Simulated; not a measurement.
`[AlH2][SiH2][SiH3]` + `CC1N[SiH2]1` → `CC1[SiH2]N1[SiH3]` + `[AlH2][SiH3]`  (cleavage of the Si–Si bond)

Program: an electronic-structure code. Geometries: PBE0-D4/def2-TZVP. ΔE: electronic, gas phase. CCSD(T)/CBS is the MP2 limit (def2-TZVPP, def2-QZVPP) plus CCSD(T) − MP2 in def2-TZVPP, frozen cores. This one scheme is used for every species. DFT in def2-TZVPP.

```
  level  ΔE (kcal/mol)
ωB97X-V          -13.1
   PBE0           -9.3
```

(1) What does CCSD(T)/CBS give? (Best estimate.)

Largest T1 diagnostic among the species: 0.013.

Results:

(1) The calculation gave: -13.3 kcal/mol. The listed levels differ from it by 0.2, 4.0 kcal/mol.

The D4 term adds −1.1 kcal/mol with B3LYP and −0.6 kcal/mol with PBE0; it sums over pairs of atoms, weighted by their polarisabilities, and B3LYP, whose exchange is more repulsive, gets the larger term. In def2-TZVPP, CCSD(T) changes the Hartree–Fock value by +4.9 kcal/mol (the triples alone add +0.7 kcal/mol) and MP2 changes it by +3.0 kcal/mol. From PBE to PBE0 (25 % exact exchange), in def2-TZVPP and without D4, ΔE moves by −1.8 kcal/mol.

B3LYP here is the variant with VWN-RPA as its local correlation; programs differ in this.

CCSD(T)/CBS has its own doubt, a few kJ/mol and more with outer-core shells, so smaller differences from it don't rank the levels.

Wall times of runs on species here (7 to 14 atoms): PBE0-D4/def2-TZVPP single point (4 runs), 1.7 to 4.2 s each; CCSD(T)/def2-TZVPP single point (4 runs), 9 s to 11 min each. They ran on 2 to 4 threads of various Arm Neoverse and Intel Xeon processors (where recorded). Some hosts were shared, and the program was a development build.
